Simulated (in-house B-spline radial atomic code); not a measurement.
Successive ionisation energies of seaborgium; each step leads to the configuration of the next row (after the last: [Kr] 4d10 4f14 5s2 5p2). NIST's values go from ground level to ground level; the uncertainty of those that are theory runs from under 0.1 % in few-electron ions to several per cent in heavy many-electron ones. Computed with an all-electron radial atomic-structure program (B-spline basis): non-relativistic Hartree-Fock, average of the configuration, point nuclei.

For ions that NIST doesn't list, the configuration is carried over from the isoelectronic series.

This level leaves out relativity, spin-orbit splitting included, which matters for heavy ions.

```csv
ion,configuration,ionisation energy (eV),tabulated value (eV),tabulated kind,computed minus tabulated (eV),highest orbital,largest mean radius (bohr)
Sg37+,[Xe] 4f14 5d1,1244.5,1263,tabulated theory,-18.5,5d,0.57287
Sg38+,[Xe] 4f14,?,-,-,-,?,?
Sg39+,[Kr] 4d10 4f14 5s2 5p5,?,-,-,-,?,?
Sg40+,[Kr] 4d10 4f14 5s2 5p4,1505.2,-,-,-,5p,0.55235
Sg41+,[Kr] 4d10 4f14 5s2 5p3,1546.6,-,-,-,5p,0.5497
```

Problem. Fill in the row of Sg38+.

Solution. ionisation energy (eV): 1423.1; highest orbital: 5p; largest mean radius (bohr): 0.55808.

Problem. Fill in the row of Sg39+.

Solution. ionisation energy (eV): 1464.0; highest orbital: 5p; largest mean radius (bohr): 0.55504.

Time and hardware: 6 timed runs behind this took 0.06 to 0.11 s of wall time each (median 0.11 s), on one thread (processor not recorded).
